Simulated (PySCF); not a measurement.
Compound: C₄H₁₃NSi₂.
Structure used (GFN2-xTB), in Å, numbered top down from 1:
```
atom  x, y, z in Å
N1    -0.737    1.615    1.671
Si2   -1.069    1.058    0.074
C3    -2.314   -0.387    0.050
C4    -1.234   -1.365   -0.455
C5    -0.067   -0.382   -0.721
C6     1.261   -0.799   -0.098
Si7    2.671    0.421   -0.442
H8    -0.063    2.353    1.796
H9    -0.654    0.943    2.416
H10   -1.283    2.260   -0.728
H11   -3.127   -0.271   -0.662
H12   -2.759   -0.681    0.998
H13   -0.965   -2.087    0.317
H14   -1.539   -1.920   -1.341
H15    0.082   -0.259   -1.797
H16    1.541   -1.787   -0.478
H17    1.130   -0.916    0.982
H18    2.924    0.498   -1.883
H19    2.313    1.754    0.054
H20    3.885   -0.036    0.242
```

Computed at PBE0/pcSseg-1 (PySCF, non-relativistic), with Q(14N) = 0.02044 b: N1, 14N (I = 1): χzz = -4.226 MHz, η = 0.360.

(1) Find the zero-field quadrupole resonance frequencies of 14N at N1.

## Answers

(1) From ν± = (3/4)|χ|(1 ± η/3) and ν0 = |χ|η/2: ν+ 3.550 MHz, ν− 2.789 MHz, ν0 0.760 MHz (silicon-bound nitrogen).

In a crystal, neighbours and librations shift these lines. Isolated species at its GFN2-xTB geometry (one conformer only). GFN2-xTB bond lengths can be off by several hundredths of an ångström, more for odd bonds, and the gradients follow them. The small basis limits the accuracy of the gradients.

Time and hardware: a run of the PBE0/pcSseg-1 NMR shielding calculation behind this (20 atoms in its input) took 53 s (wall time) on one thread of Intel Xeon Platinum 8259CL, with a peak memory of 0.9 GiB. The host was shared with other jobs.
